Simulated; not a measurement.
Results of a calculation; reference values are marked as such.
Zn3+, 27 electrons, occupied as [Ne] 3p6 3d9 4d2 (not the ground configuration).

Level of theory: Dirac Kohn-Sham, PBE, spin-unpolarised, spherical densities, finite nucleus; open shells are shared between the two j in proportion to 2j + 1; Fermi nuclear charge, rms radius 3.9283 fm (a radial shooting solver on a logarithmic mesh with Libxc functionals).

Energy parts (hartree):
part                       energy
total                 -1781.24969
kinetic                1814.02762
electron-nucleus      -4231.97062
Hartree                 705.38205
exchange-correlation    -68.68873

Orbitals (lengths in bohr, moments of r in powers of bohr):
| orbital | occ. | eigenvalue (hartree) | <r^4> | <1/r> |
|---|---|---|---|---|
| 1s1/2 | 2 | -353.0361 | 0.00002980 | 30.23 |
| 2s1/2 | 2 | -45.37934 | 0.006305 | 6.626 |
| 2p1/2 | 2 | -40.32158 | 0.004490 | 6.585 |
| 2p3/2 | 4 | -39.44151 | 0.004756 | 6.427 |
| 3p1/2 | 2 | -5.73246 | 0.4953 | 2.028 |
| 3p3/2 | 4 | -5.61163 | 0.5216 | 1.992 |
| 3d3/2 | 3.6 | -2.86832 | 0.9505 | 1.727 |
| 3d5/2 | 5.4 | -2.85132 | 0.9669 | 1.719 |
| 4d3/2 | 0.8 | -0.77898 | 113.2 | 0.4740 |
| 4d5/2 | 1.2 | -0.77743 | 114.1 | 0.4730 |

The highest occupied level is 4d5/2 at -21.155 eV. Summed over all electrons, <r^2> = 26.98 bohr^2, which gives a Langevin (diamagnetic) susceptibility term of -21.4 x 10^-6 cm^3/mol. The electron density at the nucleus is 2.475e+04 e/bohr^3. The density falls to 0.001 e/bohr^3 at r = 4.23 bohr.

Cost: the calculation behind this needed 0.09 s of wall time on one thread (processor not recorded).
